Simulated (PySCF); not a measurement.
Isomers of C5H4F4O2, one GFN2-xTB conformer each. Single-point energies are computed at PBE0/pcSseg-1 (PySCF, gas phase, no added dispersion term), electronic only.

Question: Rank them by PBE0/pcSseg-1 energy, lowest first (kcal/mol).
A. `[O:1]=[C:2]1[C@@H:3]([CH2:4][F:5])[O:6][C@@H:7]1[C:8]([F:9])([F:10])[F:11]` with C2–C3–C4–F5 39°
B. `[F:1][C:2]1=[C:3]([O:4][CH:5]([F:6])[F:7])[O:8][CH2:9][C@H:10]1[F:11]` with C2–C3–O4–C5 -174°, C3–O4–C5–F6 -169°
C. `[F:1]/[CH:2]=[CH:3]/[O:4]/[CH:5]=[C:6](/[F:7])[O:8][CH:9]([F:10])[F:11]` with C2–C3–O4–C5 178°, C3–O4–C5–C6 178°, C5–C6–O8–C9 132°, C6–O8–C9–F10 165°
D. `[F:1][C@@H:2]1[CH:3]=[C:4]([O:5][C:6]([F:7])([F:8])[F:9])[O:10][CH2:11]1` with C3–C4–O5–C6 175°
E. `[O:1]=[C:2]1[CH2:3][O:4][C@@H:5]1[C@@H:6]([F:7])[C:8]([F:9])([F:10])[F:11]` with O4–C5–C6–F7 149°

Answer: D (0.0), A (9.2), E (13.9), B (18.5), C (43.2).

GFN2-xTB itself gives, in the same order: 0.0, 30.6, 33.3, 15.5, 39.2. Both levels put the same isomer lowest; measured from each level's own lowest isomer, the values differ by up to 21.4 kcal/mol (O=C1[C@@H](CF)O[C@@H]1C(F)(F)F: 30.6 against 9.2).

Question: Which frontier levels, dipoles and rotational constants go with these structures?

Answer: 
| SMILES | HOMO (eV, PBE0/pcSseg-1) | LUMO (eV) | dipole (D) | A, B, C (MHz) |
| --- | --- | --- | --- | --- |
| F[C@@H]1C=C(OC(F)(F)F)OC1 | -7.27 | 0.11 | 2.33 | 3004, 598.2, 567.3 |
| O=C1[C@@H](CF)O[C@@H]1C(F)(F)F | -8.41 | -1.75 | 2.73 | 2182, 701.4, 637.0 |
| O=C1CO[C@@H]1[C@@H](F)C(F)(F)F | -8.14 | -1.47 | 2.68 | 1681, 917.3, 865.9 |
| FC1=C(OC(F)F)OC[C@H]1F | -6.92 | 0.17 | 3.28 | 2272, 620.2, 535.0 |
| F/C=C/O/C=C(/F)OC(F)F | -6.52 | 0.16 | 2.05 | 2153, 401.6, 359.6 |

Question: As an exercise, what shares would exp(−E/RT) give at 2000 K from these electronic energies alone (no entropy, no degeneracies)?

Answer: RT = 3.974 kcal/mol: F[C@@H]1C=C(OC(F)(F)F)OC1 87.9 %, O=C1[C@@H](CF)O[C@@H]1C(F)(F)F 8.6 %, O=C1CO[C@@H]1[C@@H](F)C(F)(F)F 2.7 %, FC1=C(OC(F)F)OC[C@H]1F 0.8 %, F/C=C/O/C=C(/F)OC(F)F under 0.1 %.

Time and hardware: 5 timed runs behind this (PBE0/pcSseg-1 NMR shielding; inputs of 15 atoms) took 53 to 69 s of wall time each (median 66 s), on one thread of Arm Neoverse N1 (where recorded). Some hosts were shared with other jobs.
